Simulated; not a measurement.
Results of a calculation; reference values are marked as such.
All-electron atom: Tc+ in [Kr] 4d5 5s1. Level of theory: scalar-relativistic Kohn-Sham, BP86, spin-polarised, spherical densities, finite nucleus; open shells are filled with parallel spins first (spin-orbit coupling, left out, can overturn this in heavy ions); Fermi nuclear charge, rms radius 4.4112 fm (a radial shooting solver on a logarithmic mesh with Libxc functionals).

Normalised radial functions P(r) = r R(r), r in bohr:

r,4p down,4d up,4d down
0.005599,0.0118,0.0001,0.0001
0.006466,0.0152,0.0002,0.0002
0.007467,0.0195,0.0002,0.0002
0.008624,0.0251,0.0004,0.0004
0.00996,0.0321,0.0005,0.0005
0.0115,0.0410,0.0008,0.0008
0.01328,0.0520,0.0012,0.0012
0.01522,0.0649,0.0017,0.0017
0.01758,0.0815,0.0025,0.0025
0.0203,0.1015,0.0037,0.0037
0.02344,0.1253,0.0055,0.0055
0.02707,0.1530,0.0080,0.0080
0.03127,0.1845,0.0115,0.0116
0.03611,0.2191,0.0166,0.0166
0.04137,0.2536,0.0231,0.0232
0.04778,0.2900,0.0326,0.0326
0.05518,0.3230,0.0454,0.0455
0.06372,0.3484,0.0624,0.0625
0.07359,0.3605,0.0845,0.0845
0.08499,0.3532,0.1123,0.1124
0.09815,0.3199,0.1464,0.1464
0.1125,0.2599,0.1841,0.1842
0.1299,0.1636,0.2289,0.2289
0.15,0.0354,0.2763,0.2763
0.1732,-0.1164,0.3223,0.3222
0.2,-0.2762,0.3613,0.3611
0.231,-0.4214,0.3863,0.3859
0.2668,-0.5250,0.3893,0.3886
0.3057,-0.5603,0.3649,0.3639
0.353,-0.5118,0.3049,0.3033
0.4077,-0.3671,0.2071,0.2050
0.4708,-0.1350,0.0738,0.0710
0.5438,0.1569,-0.0876,-0.0910
0.628,0.4667,-0.2648,-0.2684
0.7253,0.7456,-0.4417,-0.4444
0.8309,0.9406,-0.5926,-0.5931
0.9596,1.0450,-0.7184,-0.7156
1.108,1.0361,-0.7963,-0.7896
1.28,0.9299,-0.8208,-0.8104
1.478,0.7605,-0.7949,-0.7821
1.707,0.5681,-0.7276,-0.7150
1.971,0.3874,-0.6315,-0.6224
2.259,0.2474,-0.5261,-0.5233
2.609,0.1395,-0.4108,-0.4167
3.013,0.0703,-0.3017,-0.3162
3.479,0.0313,-0.2067,-0.2271
4.018,0.0121,-0.1306,-0.1530
4.64,0.0039,-0.0751,-0.0955
5.359,0.0011,-0.0388,-0.0546
6.14,0.0003,-0.0186,-0.0294
7.091,0.0000,-0.0076,-0.0137
8.189,0.0000,-0.0026,-0.0056
9.457,0.0000,-0.0008,-0.0020

4p down: eigenvalue -50.673 eV, 2 radial nodes at r = 0.155, 0.505 bohr, <r> = 1.17 bohr, 90 % of the charge inside 1.73 bohr. 4d up: eigenvalue -15.380 eV, 1 radial node at r = 0.504 bohr, <r> = 1.66 bohr, 90 % of the charge inside 2.64 bohr. 4d down (empty): eigenvalue -11.712 eV, 1 radial node at r = 0.503 bohr, <r> = 1.70 bohr, 90 % of the charge inside 2.75 bohr.

The calculation behind this took 0.27 s of wall time on one thread (processor not recorded).
